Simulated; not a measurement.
Question: These are the eigenvalues of the occupied orbitals of an atom or ion with whole-number occupations (hartree). Calculated with a radial shooting solver on a logarithmic mesh with Libxc functionals: scalar-relativistic Kohn-Sham, LDA (Slater exchange, VWN5 correlation), spin-polarised, spherical densities, finite nucleus; Fermi nuclear charge, rms radius of each element as measured or else 0.836 A^(1/3) + 0.57 fm.

1s up: -3811.329
1s down: -3810.584
2s up: -907.8478
2s down: -906.8087
2p up: -815.5440
2p down: -814.3515

Which element is it, and in what charge state? The configuration may be excited. Open shells, if any, are filled with parallel spins first.

Answer: Z = 85, astatine, charge +76: At76+ in [He] 2s2 2p5. The list shows which subshells hold electrons but not how many an open one holds; the 1s level, -3811.3 hartree, gives Z - s = 87.3 by -(Z - s)^2/2, which with screening and relativity narrows Z to a few neighbours, and the depths of the outer levels then fix element, charge and occupations together.

Timing: the run behind this took 0.08 s of wall time on one thread (processor not recorded).
